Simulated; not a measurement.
Reactions of C₃H₉NSi, SMILES `C=CCN[SiH3]`.

Computed with an electronic-structure code on PBE0-D4/def2-TZVP structures; ΔE is electronic, products minus reactants. CCSD(T)/CBS adds triple-zeta CCSD(T) − MP2 to the extrapolated MP2 energy (def2 sets, frozen cores). This one scheme is used for every species. Functionals use def2-TZVPP. B3LYP here is the variant with VWN-RPA as its local correlation; programs differ in this. def2 core potentials past Kr. For Ge, In, Se outer-core shells are correlated without core-valence functions, which leaves a few kJ/mol of doubt a bond. Scalar relativity is left out up to krypton. One conformer a species, not always the lowest.

```json
{"reaction": "`C=CCN[SiH3]` + `O=CO` → `C=CCOC=O` + `N[SiH3]`", "ωB97M-V (kJ/mol)": "4", "ωB97X-V (kJ/mol)": "3", "HF/CBS(def2) (kJ/mol)": "-3", "B3LYP-D4 (kJ/mol)": "5", "CCSD(T)/CBS(def2) (kJ/mol)": "3"}
{"reaction": "`C=CCN[SiH3]` + `OB(F)F` → `FB(F)O[SiH3]` + `C=CCN`", "ωB97M-V (kJ/mol)": "-34", "ωB97X-V (kJ/mol)": "-35", "HF/CBS(def2) (kJ/mol)": "-51", "B3LYP-D4 (kJ/mol)": "-34", "CCSD(T)/CBS(def2) (kJ/mol)": "-36"}
{"reaction": "`C=CCN[SiH3]` + `O[SiH2][SeH]` → `O[SiH2][Se][SiH3]` + `C=CCN`", "ωB97M-V (kJ/mol)": "-13", "ωB97X-V (kJ/mol)": "-13", "HF/CBS(def2) (kJ/mol)": "-6", "B3LYP-D4 (kJ/mol)": "-10", "CCSD(T)/CBS(def2) (kJ/mol)": "-17"}
{"reaction": "`C=CCN[SiH3]` + `CCl` → `C=CCCl` + `CN[SiH3]`", "ωB97M-V (kJ/mol)": "3", "ωB97X-V (kJ/mol)": "4", "HF/CBS(def2) (kJ/mol)": "3", "B3LYP-D4 (kJ/mol)": "3", "CCSD(T)/CBS(def2) (kJ/mol)": "3"}
{"reaction": "`C=CCN[SiH3]` + `CC(N)N` → `CC(N)N[SiH3]` + `C=CCN`", "ωB97M-V (kJ/mol)": "6", "ωB97X-V (kJ/mol)": "6", "HF/CBS(def2) (kJ/mol)": "8", "B3LYP-D4 (kJ/mol)": "6", "CCSD(T)/CBS(def2) (kJ/mol)": "7"}
{"reaction": "`C=CCN[SiH3]` + `NC(N)S` → `NC(S)N[SiH3]` + `C=CCN`", "ωB97M-V (kJ/mol)": "3", "ωB97X-V (kJ/mol)": "3", "HF/CBS(def2) (kJ/mol)": "5", "B3LYP-D4 (kJ/mol)": "3", "CCSD(T)/CBS(def2) (kJ/mol)": "2"}
{"reaction": "`C=CCN[SiH3]` + `OBS` → `C=CSBO` + `CN[SiH3]`", "ωB97M-V (kJ/mol)": "22", "ωB97X-V (kJ/mol)": "21", "HF/CBS(def2) (kJ/mol)": "29", "B3LYP-D4 (kJ/mol)": "16", "CCSD(T)/CBS(def2) (kJ/mol)": "21"}
{"reaction": "`C=CCN[SiH3]` + `B[SiH](O)[SiH3]` → `B[SiH]([SiH3])O[SiH3]` + `C=CCN`", "ωB97M-V (kJ/mol)": "-51", "ωB97X-V (kJ/mol)": "-52", "HF/CBS(def2) (kJ/mol)": "-68", "B3LYP-D4 (kJ/mol)": "-53", "CCSD(T)/CBS(def2) (kJ/mol)": "-53"}
{"reaction": "`C=CCN[SiH3]` + GeH₄ → `[SiH3]N[CH2][GeH3]` + `C=C`", "ωB97M-V (kJ/mol)": "2", "ωB97X-V (kJ/mol)": "4", "HF/CBS(def2) (kJ/mol)": "7", "B3LYP-D4 (kJ/mol)": "2", "CCSD(T)/CBS(def2) (kJ/mol)": "-2"}
{"reaction": "`C=CCN[SiH3]` + `[OH][In]([F])[F]` → `[F][In]([F])[O][SiH3]` + `C=CCN`", "ωB97M-V (kJ/mol)": "-42", "ωB97X-V (kJ/mol)": "-43", "HF/CBS(def2) (kJ/mol)": "-65", "B3LYP-D4 (kJ/mol)": "-40", "CCSD(T)/CBS(def2) (kJ/mol)": "-46"}
```

Largest T1 diagnostic: 0.018, for `[OH][In]([F])[F]`.

Wall-clock times of runs on species here (5 to 15 atoms): PBE0-D4/def2-TZVPP single point (25 runs), 0.5 to 5.5 s each; B3LYP-D4/def2-TZVPP single point (25 runs), 0.85 to 9.5 s each; wB97X-V/def2-TZVPP single point (25 runs), 1.5 to 12 s each; wB97M-V/def2-TZVPP single point (25 runs), 2 to 17 s each; CCSD(T)/def2-TZVPP single point (25 runs), 2.7 s to 18 min each; PBE0-D4/def2-TZVP vibrational analysis (21 runs), 12 s to 4.2 min each. They ran on 2 to 4 threads of various AMD EPYC, Arm Neoverse and Intel Xeon processors (where recorded). Some hosts were shared, and the program was a development build.
